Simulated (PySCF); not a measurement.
# Correlation energy of Rn (radon, neutral)

[Rn], closed-shell 1S. Calculation: PySCF 2.14, in aug-cc-pwCVDZ-PP with ECP60MDF (6s5p4d1f, 48 functions); scalar relativity through the core potential. Frozen: 5s2 5p6 5d10; 8 electrons correlated.

| level | correlation energy (mhartree) |
| --- | --- |
| CCSD | -110.94 |
| (T) | -1.93 |
| CCSD(T) | -112.87 |
| CCSDT | -113.04 |

Diagnostics: T1 = 0.0060, D1 = 0.0105, largest double amplitude 0.034.

Cost of the coupled-cluster step: roughly 0.4 core-seconds, for 8 correlated electrons.
